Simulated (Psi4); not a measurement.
Cl5Nb (SMILES [Cl][Nb]([Cl])([Cl])([Cl])[Cl]), singlet, at a GFN2-xTB geometry (such geometries of metal compounds can be far from the true shape) (core potentials on Nb).

The Psi4 input:
```
memory 2 GB

molecule mol {
0 1
  Nb    0.000000    0.000000    0.000000
  Cl    1.857890   -0.395840   -1.218984
  Cl    0.992610   -0.983746    1.832318
  Cl   -0.992610    0.983746   -1.832318
  Cl   -1.652178   -1.536142    0.070291
  Cl   -0.205712    1.931982    1.148693
}

set basis def2-svp
set reference rks

energy('b3lyp')
print_variables()
```

Q: Estimate the number of basis functions that B3LYP/def2-SVP in Psi4 1.11 returns for this input.

A: 121

Q: Estimate the dipole moment that B3LYP/def2-SVP returns for this input.

A: 0.00 D
